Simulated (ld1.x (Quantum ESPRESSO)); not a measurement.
# Cutoff test, Cr, ultrasoft

```json
{"Element": "Cr", "Generator": "ld1.x (Quantum ESPRESSO) 7.5", "Type": "ultrasoft", "Functional": "PBEsol", "Relativity": "scalar-relativistic", "Frozen core": "[Ar]", "Valence charge": "6", "Reference configuration": "3d5 4s1 4p0", "Partial waves": "4s (bound): rcut 2.35, rcutus 2.55 bohr; 4s channel at 0.25 Ry: rcut 2.35, rcutus 2.55 bohr; 4p (bound, empty): rcut 2.15, rcutus 2.65 bohr; 4p channel at 1 Ry: rcut 2.15, rcutus 2.65 bohr; 3d (bound): rcut 1.00, rcutus 1.05 bohr; 3d channel at 0.4 Ry: rcut 1.00, rcutus 1.05 bohr", "Local potential": "all-electron potential smoothed inside 1.60 bohr (lloc = -1)", "Core correction": "a·sin(br)/r model core inside 0.80 bohr", "Augmentation charge": "built from norm-conserving waves at rcut, not smoothed further"}
```

The pseudo-atom Hamiltonian at the reference potential is diagonalised in spherical Bessel functions j_l(qr) that vanish at 20 bohr, with q² up to the cutoff. All-electron valence levels (Ry): 4s -0.2951, 4p -0.0701, 3d -0.2152.

How do the lowest levels (Ry) of each channel move with the cutoff, and are there ghosts?

```tsv
cutoff (Ry)	s #1	s #2	p #1	p #2	d #1	d #2	f #1	f #2	Σ f·Δε (mRy)
8	-0.2951	0.0073	-0.0701	0.0497	0.0517	0.1320	0.1065	0.2303	1335.0
15	-0.2951	0.0073	-0.0701	0.0497	0.0510	0.1286	0.1065	0.2303	1331.5
30	-0.8088	-0.2951	-0.0701	0.0497	0.0473	0.1122	0.1065	0.2303	1312.9
45	-0.8670	-0.2951	-0.0701	0.0497	-0.0253	0.0629	0.1065	0.2303	950.1
60	-0.8696	-0.2951	-0.0701	0.0497	-0.1602	0.0574	0.1065	0.2303	275.6
90	-0.8697	-0.2951	-0.0701	0.0497	-0.2137	0.0567	0.1065	0.2303	8.0
140	-0.8698	-0.2951	-0.0701	0.0497	-0.2150	0.0567	0.1065	0.2303	1.6
200	-0.8698	-0.2951	-0.0701	0.0497	-0.2152	0.0567	0.1065	0.2303	0.4
400	-0.8698	-0.2951	-0.0701	0.0497	-0.2153	0.0567	0.1065	0.2303	0.0
```

Result: ghost state, extra bound levels that the all-electron valence spectrum of the same l lacks: s at -11.8 eV (a true bound ghost makes a file unfit for plane-wave use); 10 mRy is reached at 90 Ry and 1 mRy at 160 Ry.

Test run stopped at test 5 of 7 (negative rho).

Run time: the calculation behind this took 0.99 s of wall time on one thread (processor not recorded).
